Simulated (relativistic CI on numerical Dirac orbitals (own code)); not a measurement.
## Electric-dipole lines of Rg³⁸⁺

Computed by Dirac-Coulomb-Breit CI, separate exchange-only KLI orbitals for each configuration, a model potential for QED, unscaled Slater integrals (own radial code, finite nucleus).

Configurations in the expansion (outside the closed core [Kr] 4d10 4f14): 5s²5p⁶5d⁵, 5s²5p⁶5d⁴5f, 5s²5p⁵5d⁶, 5s²5p⁶5d⁴5g, 5s²5p⁶5d⁴6s, 5s²5p⁵5d⁵5f, 5s5p⁶5d⁶, 5s²5p⁶5d³5f6s, 5s²5p⁶5d⁴6p, 5s²5p⁵5d⁵5g, 5s5p⁶5d⁵5f, 5s²5p⁶5d³6s6p, 5s²5p⁶5d⁴6d, 5s²5p⁶5d⁴7s, 5s²5p⁶5d³6s², 5s²5p⁶5d²5f6s², 5s²5p⁶5d²5g6s², 5s²5p⁵5d³5f6s², 5p⁶5d⁷, 5p⁵5d⁸, 5p⁵5d⁷5f. Double excitations out of closed p, d and f shells are left out; levels of such configurations are missing from the list, as are those of other unlisted configurations, and high levels can miss mixing partners. These lack a partner that the ground configuration has and come out too high: 5s²5p⁵5d⁵5g.

| λ vac (nm) | Lower | Upper | A (s⁻¹) | log gf | S velocity/length |
| --- | --- | --- | --- | --- | --- |
| 4.5212 | 5s²5p⁶5d⁵ ⁶S5/2 [2] | 5s²5p⁶5d⁴5f ⁴D°7/2 [307] | 1.19e+12 | 0.46 | 0.83 |
| 4.5362 | 5s²5p⁶5d⁵ ²H11/2 [4] | 5s²5p⁶5d⁴5f ²H°11/2 [325] | 1.48e+12 | 0.74 | 0.83 |
| 4.5365 | 5s²5p⁶5d⁵ ⁴G7/2 [3] | 5s²5p⁶5d⁴5f ²G°9/2 [321] | 2.29e+12 | 0.85 | 0.83 |
| 4.5379 | 5s²5p⁶5d⁵ ⁶S5/2 [2] | 5s²5p⁶5d⁴5f ⁴D°3/2 [303] | 2.18e+12 | 0.43 | 0.82 |
| 4.5430 | 5s²5p⁶5d⁵ ⁶S5/2 [2] | 5s²5p⁶5d⁴5f ⁴F°5/2 [301] | 1.09e+12 | 0.31 | 0.81 |
| 4.5488 | 5s²5p⁶5d⁵ ⁶S5/2 [2] | 5s²5p⁶5d⁴5f ²F°7/2 [298] | 9.00e+11 | 0.35 | 0.82 |
| 4.5501 | 5s²5p⁶5d⁵ ⁴D3/2 [5] | 5s²5p⁶5d⁴5f ⁴F°3/2 [320] | 3.13e+12 | 0.59 | 0.80 |
| 4.5568 | 5s²5p⁶5d⁵ ²D5/2 [1] | 5s²5p⁶5d⁴5f ²D°5/2 [141] | 7.48e+12 | 1.15 | 0.80 |
| 4.5588 | 5s²5p⁶5d⁵ ²S1/2 [9] | 5s²5p⁶5d⁴5f ²P°1/2 [337] | 5.36e+12 | 0.52 | 0.79 |
| 4.5601 | 5s²5p⁶5d⁵ ²F7/2 [8] | 5s²5p⁶5d⁴5f ²G°9/2 [336] | 7.17e+12 | 1.35 | 0.83 |
| 4.5617 | 5s²5p⁶5d⁵ ²H11/2 [4] | 5s²5p⁶5d⁴5f ²I°13/2 [315] | 7.92e+12 | 1.54 | 0.86 |
| 4.5646 | 5s²5p⁶5d⁵ ²G9/2 [6] | 5s²5p⁶5d⁴5f ²H°11/2 [325] | 5.81e+12 | 1.34 | 0.84 |
| 4.5671 | 5s²5p⁶5d⁵ ⁶S5/2 [2] | 5s²5p⁶5d⁴5f ²F°5/2 [293] | 9.74e+11 | 0.26 | 0.80 |
| 4.5676 | 5s²5p⁶5d⁵ ²D5/2 [1] | 5s²5p⁶5d⁴5f ⁶H°7/2 [138] | 1.01e+12 | 0.40 | 0.82 |
| 4.5695 | 5s²5p⁶5d⁵ ⁴G7/2 [3] | 5s²5p⁶5d⁴5f ⁴F°7/2 [309] | 3.39e+12 | 0.93 | 0.80 |
| 4.5701 | 5s²5p⁶5d⁵ ²D3/2 [10] | 5s²5p⁶5d⁴5f ²F°5/2 [362] | 7.11e+12 | 1.13 | 0.80 |
| 4.5708 | 5s²5p⁶5d⁵ ²D5/2 [1] | 5s²5p⁶5d⁴5f ²F°7/2 [137] | 6.35e+12 | 1.20 | 0.81 |
| 4.5739 | 5s²5p⁶5d⁵ ²D5/2 [7] | 5s²5p⁶5d⁴5f ²F°7/2 [327] | 3.49e+12 | 0.94 | 0.81 |
| 4.5758 | 5s²5p⁶5d⁵ ²D5/2 [1] | 5s²5p⁶5d⁴5f ²P°3/2 [136] | 6.42e+12 | 0.91 | 0.79 |
| 4.5765 | 5s²5p⁶5d⁵ ²G9/2 [6] | 5s²5p⁶5d⁴5f ²G°9/2 [321] | 3.71e+12 | 1.07 | 0.80 |
| 4.5923 | 5s²5p⁶5d⁵ ⁶S5/2 [2] | 5s²5p⁶5d⁴5f ⁴P°3/2 [286] | 3.22e+12 | 0.61 | 0.79 |
| 4.5926 | 5s²5p⁶5d⁵ ²D5/2 [7] | 5s²5p⁶5d⁴5f ²D°5/2 [323] | 2.44e+12 | 0.67 | 0.79 |
| 4.5951 | 5s²5p⁶5d⁵ ²F7/2 [8] | 5s²5p⁶5d⁴5f ²F°7/2 [327] | 1.27e+12 | 0.51 | 0.79 |
| 4.5972 | 5s²5p⁶5d⁵ ⁴D3/2 [5] | 5s²5p⁶5d⁴5f ⁴D°5/2 [308] | 4.71e+12 | 0.95 | 0.81 |
| 4.5991 | 5s²5p⁶5d⁵ ⁴G7/2 [3] | 5s²5p⁶5d⁴5f ⁴F°9/2 [304] | 2.09e+12 | 0.82 | 0.82 |
| 4.5996 | 5s²5p⁶5d⁵ ⁶S5/2 [2] | 5s²5p⁶5d⁴5f ²F°5/2 [285] | 2.86e+12 | 0.74 | 0.80 |
| 4.6021 | 5s²5p⁶5d⁵ ²D5/2 [7] | 5s²5p⁶5d⁴5f ⁴F°3/2 [320] | 2.89e+12 | 0.56 | 0.79 |
| 4.6081 | 5s²5p⁶5d⁵ ⁴G7/2 [3] | 5s²5p⁶5d⁴5f ⁴F°5/2 [301] | 4.33e+12 | 0.92 | 0.79 |
| 4.6100 | 5s²5p⁶5d⁵ ²G9/2 [6] | 5s²5p⁶5d⁴5f ⁴F°7/2 [309] | 2.64e+12 | 0.83 | 0.78 |
| 4.6108 | 5s²5p⁶5d⁵ ⁶S5/2 [2] | 5s²5p⁶5d⁴5f ²F°5/2 [280] | 1.35e+12 | 0.41 | 0.79 |
| 4.6217 | 5s²5p⁶5d⁵ ²H11/2 [4] | 5s²5p⁶5d⁴5f ²H°11/2 [300] | 3.54e+12 | 1.13 | 0.78 |
| 4.6329 | 5s²5p⁶5d⁵ ²H11/2 [4] | 5s²5p⁶5d⁴5f ⁴G°11/2 [296] | 1.72e+12 | 0.82 | 0.79 |
| 4.6332 | 5s²5p⁶5d⁵ ²F7/2 [8] | 5s²5p⁶5d⁴5f ²F°7/2 [316] | 2.34e+12 | 0.78 | 0.77 |
| 4.6376 | 5s²5p⁶5d⁵ ²D3/2 [10] | 5s²5p⁶5d⁴5f ²D°3/2 [346] | 3.58e+12 | 0.66 | 0.76 |
| 4.6431 | 5s²5p⁶5d⁵ ⁴G7/2 [3] | 5s²5p⁶5d⁴5f ⁴G°9/2 [290] | 1.62e+12 | 0.72 | 0.81 |
| 4.6443 | 5s²5p⁶5d⁵ ⁶S5/2 [2] | 5s²5p⁶5d⁴5f ⁴F°7/2 [270] | 1.00e+12 | 0.41 | 0.82 |
| 4.6551 | 5s²5p⁶5d⁵ ²H11/2 [4] | 5s²5p⁶5d⁴5f ⁴G°9/2 [290] | 1.26e+12 | 0.61 | 0.78 |
| 4.6850 | 5s²5p⁶5d⁵ ²G9/2 [6] | 5s²5p⁶5d⁴5f ⁴G°9/2 [290] | 8.36e+11 | 0.44 | 0.78 |
| 4.7555 | 5s²5p⁶5d⁵ ²G9/2 [6] | 5s²5p⁶5d⁴5f ⁴F°7/2 [270] | 9.97e+11 | 0.43 | 0.78 |
| 4.8397 | 5s²5p⁶5d⁵ ⁴D7/2 [12] | 5s²5p⁶5d⁴5f ⁴F°9/2 [393] | 1.37e+12 | 0.68 | 0.83 |
| 4.8424 | 5s²5p⁶5d⁵ ⁴G9/2 [14] | 5s²5p⁶5d⁴5f ⁴G°11/2 [395] | 1.10e+12 | 0.67 | 0.85 |
| 4.8460 | 5s²5p⁶5d⁵ ⁴G11/2 [13] | 5s²5p⁶5d⁴5f ⁴F°9/2 [393] | 1.26e+12 | 0.65 | 0.78 |
| 4.9247 | 5s²5p⁶5d⁵ ⁶S5/2 [2] | 5s²5p⁶5d⁴5f ²F°7/2 [198] | 6.62e+11 | 0.28 | 0.81 |
| 5.3667 | 5s²5p⁶5d⁵ ²I13/2 [15] | 5s²5p⁶5d⁴5f ⁴G°11/2 [296] | 1.01e+12 | 0.72 | 0.83 |
| 5.5989 | 5s²5p⁶5d⁵ ²H11/2 [4] | 5s²5p⁶5d⁴5f ²I°13/2 [117] | 4.44e+11 | 0.47 | 0.82 |

Terms are leading LS components. Brackets give the number of a level in order of energy, since labels repeat. The list gives strong lines, with weight on those to low levels, among the lowest 400 of 10734 levels, so that lines to higher ones, which can be the strongest, are missing. Levels whose partners in the same complex of configurations lie outside the list can be far off, and so can their lines. Rates are taken at the computed energies, electric ones in the length gauge. A velocity-to-length ratio far from 1 marks an uncertain rate.

At this charge energies of transitions that change n are usually good to better than 1 %, and those within a shell (Δn = 0) to a few per cent. Terms inside the open d or f shell come out 10 to 20 % too wide with unscaled integrals.

LS names give the leading component of a level, which can be under half, so a name can repeat, a term be missing and a line seem to break the LS rules.

The run behind this needed 21 s on one thread of Intel Xeon Platinum 8375C (Ice Lake). The host was shared with other jobs.
